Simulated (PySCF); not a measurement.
Input of a run (PBE0-D3(BJ)/def2-SVP geometry optimisation, gas phase (PySCF 2.14.0)), started from GFN2-xTB:
```
{"job": {"xc": "PBE0", "basis": "def2-SVP", "d3": "d3bj", "grid": 1, "shake": 0.01, "kind": "geom"}, "charge": 0, "multiplicity": 1}
Si    -2.870510     0.949520    -0.371770
C     -2.018650    -0.350430     0.680820
C     -0.603290    -0.469070     0.283430
C     -0.039880    -1.225280    -0.798510
C      1.270400    -1.047300    -0.832830
N      1.637240    -0.192320     0.190370
Si     3.256130     0.411890     0.492530
C      0.506900     0.155540     0.856030
H     -4.299540     1.056480     0.048010
H     -2.809460     0.609330    -1.780980
H     -2.253660     2.268310    -0.154320
H     -2.076360    -0.078890     1.745610
H     -2.537010    -1.299470     0.546160
H     -0.667200    -1.839770    -1.450960
H      2.008580    -1.455950    -1.484720
H      3.507870     1.564390    -0.388530
H      4.169100    -0.677100     0.218390
H      3.256380     0.828140     1.899980
H      0.532250     0.799020     1.710320
```

Output (energies in Eh, forces in Eh/bohr):
```
step   0  E = -829.99012158  max force = 0.069719
step   1  E = -829.99795468  max force = 0.012262
step   2  E = -829.99813314  max force = 0.003824
step   3  E = -829.99808394  max force = 0.005077
step   4  E = -829.99819758  max force = 0.000538
step   5  E = -829.99820208  max force = 0.000660
step   6  E = -829.99821543  max force = 0.000497
step   7  E = -829.99823411  max force = 0.000268
step   8  E = -829.99825335  max force = 0.000393
step   9  E = -829.99827464  max force = 0.000316
step  10  E = -829.99829118  max force = 0.000429
step  11  E = -829.99829426  max force = 0.000253
optimisation converged
```

Summarise the run.

The energy falls by 21.5 kJ/mol over 12 energy and gradient evaluations, the largest force component goes from 0.0697 to 2.5e-04 Eh/bohr, and the atoms move by 0.149 Å rms after alignment. The bond that changes most is C4–C5 (aromatic CH carbon to aromatic CH next to a ring nitrogen), which lengthens by 0.051 Å. Bonds longer at the end by more than 0.005 Å: 14 of 19; shorter: 1. Among the angles that change most is C3–C4–H14, from 121.4° to 126.5°. Among the dihedrals that turn most is C8–N6–Si7–H18, from 25° to 37°. The energy rose by more than 1e-6 Eh at step 3. The first step brought 96 % of the lowering.

What are the final bond lengths?

Si1–C2 1.893 Å, C2–C3 1.495 Å, C3–C4 1.431 Å, C4–C5 1.373 Å, C5–N6 1.379 Å, N6–Si7 1.769 Å, N6–C8 1.382 Å, C3–C8 1.378 Å, Si1–H9 1.498 Å, Si1–H10 1.495 Å, Si1–H11 1.495 Å, C2–H12 1.102 Å, C2–H13 1.103 Å, C4–H14 1.089 Å, C5–H15 1.089 Å, Si7–H16 1.492 Å, Si7–H17 1.489 Å, Si7–H18 1.489 Å, C8–H19 1.089 Å. Numbering counts from 1 in the input's order; the species is `[SiH3]Cc1ccn([SiH3])c1`.

The run used 175 basis functions and 76 SCF cycles in all.

No PBE0-D3(BJ)/def2-SVP frequencies stand behind this structure, so it isn't proved a minimum. One conformer, not necessarily the lowest.

The PBE0-D3(BJ)/def2-SVP geometry optimisation behind this (19 atoms in its input) took 5.4 min on one thread of Arm Neoverse N1, with a peak memory of 0.82 GiB. The host was shared with other jobs, which can slow a run.
